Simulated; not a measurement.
Gas-phase electronic energies from the program, PBE0-D4/def2-TZVP geometries. CBS: MP2 limit from def2 TZ/QZ plus the TZ coupled-cluster correction, frozen cores. This one scheme is used for every species. Functionals use def2-TZVPP. B3LYP here is the variant with VWN-RPA as its local correlation; programs differ in this. Each species was taken in one conformer, which may not be the lowest.

`C[SiH](Cl)CN` + H–F → `C[SiH](F)CN` + HCl  (ligand exchange at the Si–Cl bond)

Q: Is it downhill or uphill in electronic energy at CCSD(T)/CBS, and by how much? (Estimate.)

A: Computed: Downhill: ΔE = -7.8 kcal/mol.

Q: What do these levels give: PBE0-D4, B3LYP-D4, ωB97M-V, B2PLYP, PBE, CCSD/def2-TZVPP, CCSD(T)/def2-TZVPP, HF/def2-QZVPP, MP2/def2-QZVPP, SCS-MP2/def2-QZVPP, MP2/CBS(def2), CCSD/CBS(def2)? (An estimate is asked.)

A: Computed: PBE0-D4 -6.6, B3LYP-D4 -9.0, ωB97M-V -8.6, B2PLYP -9.8, PBE -7.8, CCSD/def2-TZVPP -9.5, CCSD(T)/def2-TZVPP -8.9, HF/def2-QZVPP -12.2, MP2/def2-QZVPP -6.7, SCS-MP2/def2-QZVPP -8.4, MP2/CBS(def2) -6.1, CCSD/CBS(def2) -8.4 kcal/mol.

Largest T1 diagnostic among the species: 0.010.

The D4 term adds +1.8 kcal/mol with B3LYP and +1.0 kcal/mol with PBE0; it sums over pairs of atoms, weighted by their polarisabilities, and B3LYP, whose exchange is more repulsive, gets the larger term. In def2-TZVPP, CCSD(T) changes the Hartree–Fock value by +3.0 kcal/mol (the triples alone add +0.7 kcal/mol) and MP2 changes it by +4.6 kcal/mol.

Wall-clock times of runs on species here (2 to 13 atoms): B97M-V/def2-TZVPP single point (2 runs), 0.45 to 0.7 s each on 2 threads; CCSD(T)/def2-TZVPP single point (4 runs), 0.25 s to 5.3 min each on 2 to 4 threads. They ran on Arm Neoverse V1 or Arm Neoverse V2 (where recorded). Some hosts were shared, and the program was a development build.
